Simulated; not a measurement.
Consider the formal exchange of groups at the Al–O bond: `C[O][Al]([CH3])[F]` + `OCCCF` → `[CH3][Al]([F])[CH2]F` + `COCCO`.

Program: an electronic-structure code. Geometries: PBE0-D4/def2-TZVP. ΔE: electronic, gas phase. CBS: MP2 limit from def2 TZ/QZ plus the TZ coupled-cluster correction, frozen cores. Functionals use def2-TZVPP. Each species was taken in one conformer, which may not be the lowest.

`C[O][Al]([CH3])[F]`:

```xyz
11

C     0.140    0.173    2.249
O    -0.293    0.057    0.925
Al    0.429   -0.028   -0.587
C    -0.622   -0.188   -2.198
F     2.080    0.029   -0.662
H    -0.275    1.079    2.702
H    -0.208   -0.685    2.834
H     1.232    0.221    2.331
H    -0.445    0.661   -2.864
H    -0.349   -1.088   -2.755
H    -1.689   -0.232   -1.976
```

`OCCCF`:

Cartesian coordinates in Å:
```
O 0.572 -1.185 -1.741
C 0.316 -0.033 -0.963
C -0.112 -0.490 0.412
C -0.373 0.652 1.357
F -1.431 1.427 0.903
H 0.758 -0.911 -2.642
H -0.475 0.581 -1.410
H 1.217 0.592 -0.879
H 0.676 -1.120 0.841
H -1.008 -1.111 0.327
H 0.498 1.311 1.442
H -0.638 0.287 2.353
```

`[CH3][Al]([F])[CH2]F`:

Cartesian coordinates in Å:
```
C 1.111 -1.172 0.678
Al 0.477 0.305 -0.399
F 1.517 1.100 -1.414
C -1.376 0.991 -0.429
F -2.169 0.248 0.458
H 2.121 -0.992 1.055
H 0.448 -1.361 1.525
H 1.151 -2.090 0.083
H -1.836 0.926 -1.423
H -1.443 2.045 -0.134
```

`COCCO`:

Cartesian coordinates in Å:
```
C 1.635 -1.057 0.225
O 0.819 0.017 -0.153
C -0.552 -0.292 -0.100
C -1.311 0.976 -0.398
O -1.037 1.980 0.549
H 2.671 -0.724 0.163
H 1.499 -1.919 -0.444
H 1.424 -1.380 1.253
H -0.818 -0.662 0.902
H -0.805 -1.072 -0.834
H -2.385 0.779 -0.360
H -1.063 1.312 -1.415
H -0.078 2.041 0.611
```

```tsv
species	r2SCAN energy (Eh)
`C[O][Al]([CH3])[F]`	-497.41751
`OCCCF`	-293.55726
`[CH3][Al]([F])[CH2]F`	-521.38242
`COCCO`	-269.51883
```

Task: Work out ΔE.

Result: ΔE = (-521.38242) + (-269.51883) − (-497.41751) − (-293.55726) = 0.07352 Eh = +193.0 kJ/mol. CCSD(T)/CBS gives +197.2 kJ/mol.

Largest T1 diagnostic among the species: 0.012.

From PBE to PBE0 (25 % exact exchange), in def2-TZVPP and without D4, ΔE moves by +7.7 kJ/mol.

Wall-clock times of runs on species here (10 to 13 atoms): PBE0-D4/def2-TZVPP single point (4 runs), 1.9 to 4.1 s each on 2 to 4 threads; PBE0-D4/def2-TZVP relaxation (4 runs), 16 to 46 s each on 2 to 4 threads, plus one NVIDIA H100 GPU for one of the runs; CCSD(T)/def2-TZVPP single point (4 runs), 14 s to 3.7 min each on 2 to 4 threads, plus one NVIDIA H100 GPU for one of the runs; PBE0-D4/def2-TZVP vibrational analysis, 1.7 min on 4 threads. They ran on various AMD EPYC and Arm Neoverse processors. The hosts and some GPUs were shared, so the times are rough. The program was a development build.
